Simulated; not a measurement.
Values are calculated unless marked as measured or tabulated.
Valence configurations of Po. Code: a radial shooting solver on a logarithmic mesh with Libxc functionals. Model: Dirac Kohn-Sham, LDA (Slater exchange, Perdew-Wang correlation), spin-unpolarised, spherical densities, finite nucleus; open shells fill j = l - 1/2 first; Fermi nuclear charge, rms radius 5.5628 fm. Order these by energy: [Xe] 4f13 5d9 6s2 6p6; [Xe] 4f13 5d10 6s2 6p5; [Xe] 4f14 5d10 6s1 6p5; [Xe] 4f13.5 5d10 6s2 6p4.5; [Xe] 4f14 5d10 6p6; [Xe] 4f14 5d8 6s2 6p6; [Xe] 4f14 5d9 6s2 6p5; [Xe] 4f12 5d10 6s2 6p6; [Hg] 6p4; [Xe] 4f13 5d10 6s1 6p6.

Answer. From the lowest, in eV above it: [Hg] 6p4 0.000; [Xe] 4f14 5d10 6s1 6p5 12.002; [Xe] 4f14 5d10 6p6 24.448; [Xe] 4f14 5d9 6s2 6p5 28.145; [Xe] 4f14 5d8 6s2 6p6 59.919; [Xe] 4f13.5 5d10 6s2 6p4.5 84.768; [Xe] 4f13 5d10 6s2 6p5 174.49; [Xe] 4f13 5d10 6s1 6p6 187.73; [Xe] 4f13 5d9 6s2 6p6 208.17; [Xe] 4f12 5d10 6s2 6p6 369.09. NIST lists [Hg] 6p4 as the ground configuration; this level of theory agrees among the configurations tried. The energies are those of spherical spin-averaged densities, not of single terms.

Timing: 10 timed runs behind this took 0.17 to 0.18 s of wall time each (median 0.18 s), on one thread (processor not recorded).
